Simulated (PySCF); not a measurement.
A GIAO shielding run with PySCF 2.14 (density fitting, non-relativistic, gas phase) on `CCCC[N+](=O)[O-]`, C$_{4}$H$_{9}$NO$_{2}$:

```
$ OMP_NUM_THREADS=1 python probes_run.py task.json out

{"job": {"kind": "nmr", "xc": "PBE0", "basis": "pcSseg-1"}, "charge": 0, "multiplicity": 1}
C     -1.679432     0.525473     0.585133
C     -0.838790    -0.737736     0.434485
C      0.065304    -0.720971    -0.799790
C      1.060698     0.440088    -0.805495
N      1.937356     0.352512     0.376539
O      1.912545     1.273923     1.155954
O      2.620036    -0.636502     0.484681
H     -2.214939     0.742365    -0.336926
H     -1.063895     1.382771     0.845320
H     -2.408502     0.391674     1.379748
H     -0.232867    -0.878810     1.332015
H     -1.501617    -1.601438     0.351534
H      0.627203    -1.656005    -0.844442
H     -0.545808    -0.647230    -1.700925
H      0.558553     1.407156    -0.777836
H      1.696557     0.371675    -1.691404
```

Hardware: 1 thread of an Arm Neoverse V1, shared host. The job also computes population analyses, field gradients.

Question: How large is the calculation?

Answer: 56 electrons, 164 basis functions and 844 auxiliary functions.

Question: How long does it take?

Answer: 20 s of wall time, with 16 SCF cycles and 5 response iterations. Times on a shared host scatter by some tens of per cent.
